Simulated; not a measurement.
System: BeCl, charge 1, multiplicity 1. 
Structure (B3LYP-D3(BJ)/def2-TZVP minimum search):
```xyz
2

Be     0.0000     0.0000    -1.3984
Cl     0.0000     0.0000     0.3290
```
Charge +1, spin multiplicity 1.

Wanted: vertical triplet-singlet gap (E(triplet) - E(singlet); each state is the SCF solution reached for its spin), in kcal/mol. Cores are frozen in MP2, double hybrids, RPA and coupled cluster. Open shells: UHF or UKS. Spin-orbit coupling is left out. No relativistic terms. CBS marks a two-point X^-3 extrapolation of the correlation energy; Hartree-Fock from the larger set. The bracket is a focal-point correction in the basis named.

```tsv
level	program	vertical triplet-singlet gap (kcal/mol)	minus last row
SVWN5/def2-TZVPD	unnamed code	104.6	5.9
PBE0/def2-TZVPD	unnamed code	94.0	-4.7
SCS-MP2/def2-QZVPPD	unnamed code	98.4	-0.3
CCSD/CBS(def2-TZVPPD,def2-QZVPPD)	unnamed code	96.2	-2.5
CCSD(T)/def2-SVPD	unnamed code	94.8	-3.9
RI-MP2/CBS(def2-TZVPPD,def2-QZVPPD)+[CCSD(T)-MP2]/def2-TZVPPD	unnamed code	98.4	-0.3
CCSD(T)/CBS(def2-TZVPPD,def2-QZVPPD)	unnamed code	98.7	0.0
```
